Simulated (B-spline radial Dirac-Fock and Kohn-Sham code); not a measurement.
## Ionisation cross sections of Po by electron impact

System: atomic polonium in the configuration [Xe] 4f14 5d10 6s2 6p4.

The run's input, task.json:

```json
{"items": [{
  "Z": 84,
  "q": 0,
  "cfg": [[1, 0, 2], [2, 0, 2], [2, 1, 6], [3, 0, 2], [3, 1, 6], [3, 2, 10], [4, 0, 2], [4, 1, 6], [4, 2, 10], [4, 3, 14], [5, 0, 2], [5, 1, 6], [5, 2, 10], [6, 0, 2], [6, 1, 4]],
  "A": 209,
  "rrms": 5.5628,
  "do": "impact",
  "T": [10.0, 15.0, 20.0, 30.0, 40.0, 50.0, 70.0, 100.0, 150.0, 200.0, 300.0, 500.0, 1000.0, 2000.0, 3000.0, 5000.0, 10000.0, 15000.0, 20000.0, 30000.0, 50000.0, 100000.0, 200000.0, 300000.0, 1000000.0],
  "ie": 8.4181,
  "edges": {"K": 93105.0, "L1": 16939.0, "L2": 16244.0, "L3": 13814.0, "M1": 4149.0, "M2": 3854.0, "M3": 3302.0, "M4": 2798.0, "M5": 2683.0, "N1": 995.0, "N2": 851.0, "N3": 705.0, "N4": 500.0, "N5": 473.0}
}]}
```

Launch: `python xray2_run.py task.json out`

Calculated with a radial finite-basis atomic code, using the relativistic binary-encounter-Bethe (RBEB) model with Dirac-Fock orbital kinetic energies; direct ionisation only. For shells bound by less than 100 eV the term U + B of the denominator is divided by n when n is 3 or more, and by 2 for n = 1, 2 in singly charged ions. Excitation-autoionisation and multiple ionisation are left out; it is a semi-empirical estimate, least reliable for totals near the maximum.

Orbital inputs (open shells are filled statistically over j, and the NIST value is set on the highest orbital of the configuration average):

```tsv
subshell	N	B (eV)	source of B	U (eV)
1s	2	93105.0	tabulated edge	133065.6
2s	2	16939.0	tabulated edge	32244.5
2p1/2	2	16244.0	tabulated edge	32056.6
2p3/2	4	13814.0	tabulated edge	22415.6
3s	2	4149.0	tabulated edge	10302.6
3p1/2	2	3854.0	tabulated edge	10126.9
3p3/2	4	3302.0	tabulated edge	7739.2
3d3/2	4	2798.0	tabulated edge	7538.3
3d5/2	6	2683.0	tabulated edge	7052.2
4s	2	995.0	tabulated edge	3396.8
4p1/2	2	851.0	tabulated edge	3249.3
4p3/2	4	705.0	tabulated edge	2561.2
4d3/2	4	500.0	tabulated edge	2320.8
4d5/2	6	473.0	tabulated edge	2177.9
4f5/2	6	204.2	Dirac-Fock −ε	1789.4
4f7/2	8	198.1	Dirac-Fock −ε	1741.6
5s	2	197.1	Dirac-Fock −ε	881.4
5p1/2	2	146.8	Dirac-Fock −ε	776.9
5p3/2	4	118.9	Dirac-Fock −ε	605.2
5d3/2	4	44.84	Dirac-Fock −ε	418.2
5d5/2	6	41.15	Dirac-Fock −ε	384.9
6s	2	22.04	Dirac-Fock −ε	139.6
6p1/2	1.33	11.18	NIST ionisation energy + computed splitting	92.38
6p3/2	2.67	8.42	NIST ionisation energy	63.42
```

| T (eV) | total (b) | K shell (b) | L shell (b) | M shell (b) | N shell (b) | O shell (b) | P shell (b) |
| --- | --- | --- | --- | --- | --- | --- | --- |
| 10 | 9.82e+07 | – | – | – | – | – | 9.82e+07 |
| 15 | 3.75e+08 | – | – | – | – | – | 3.75e+08 |
| 20 | 5.28e+08 | – | – | – | – | – | 5.28e+08 |
| 30 | 6.55e+08 | – | – | – | – | – | 6.55e+08 |
| 40 | 6.81e+08 | – | – | – | – | – | 6.81e+08 |
| 50 | 6.80e+08 | – | – | – | – | 1.10e+07 | 6.69e+08 |
| 70 | 6.51e+08 | – | – | – | – | 3.51e+07 | 6.16e+08 |
| 100 | 5.88e+08 | – | – | – | – | 5.46e+07 | 5.33e+08 |
| 150 | 4.96e+08 | – | – | – | – | 6.59e+07 | 4.30e+08 |
| 200 | 4.28e+08 | – | – | – | 6050 | 6.78e+07 | 3.60e+08 |
| 300 | 3.39e+08 | – | – | – | 567000 | 6.42e+07 | 2.74e+08 |
| 500 | 2.43e+08 | – | – | – | 1.34e+06 | 5.37e+07 | 1.88e+08 |
| 1000 | 1.48e+08 | – | – | – | 2.23e+06 | 3.72e+07 | 1.09e+08 |
| 2000 | 8.75e+07 | – | – | – | 2.52e+06 | 2.36e+07 | 6.14e+07 |
| 3000 | 6.35e+07 | – | – | 997 | 2.40e+06 | 1.76e+07 | 4.36e+07 |
| 5000 | 4.21e+07 | – | – | 9160 | 2.05e+06 | 1.19e+07 | 2.82e+07 |
| 10000 | 2.38e+07 | – | – | 17900 | 1.45e+06 | 6.85e+06 | 1.55e+07 |
| 15000 | 1.71e+07 | – | 16.1 | 19500 | 1.14e+06 | 4.93e+06 | 1.10e+07 |
| 20000 | 1.35e+07 | – | 109 | 19300 | 941000 | 3.90e+06 | 8.61e+06 |
| 30000 | 9.69e+06 | – | 257 | 17800 | 714000 | 2.82e+06 | 6.14e+06 |
| 50000 | 6.48e+06 | – | 376 | 14900 | 501000 | 1.89e+06 | 4.07e+06 |
| 100000 | 3.92e+06 | 0.121 | 417 | 10900 | 316000 | 1.15e+06 | 2.44e+06 |
| 200000 | 2.59e+06 | 2.04 | 392 | 8130 | 215000 | 763000 | 1.60e+06 |
| 300000 | 2.15e+06 | 3.15 | 375 | 7100 | 181000 | 635000 | 1.33e+06 |
| 1e+06 | 1.64e+06 | 6.29 | 379 | 6100 | 143000 | 489000 | 1.00e+06 |

On this grid the total peaks at 40 eV with 6.81 × 10⁻¹⁶ cm², about 4.8 times the lowest threshold.
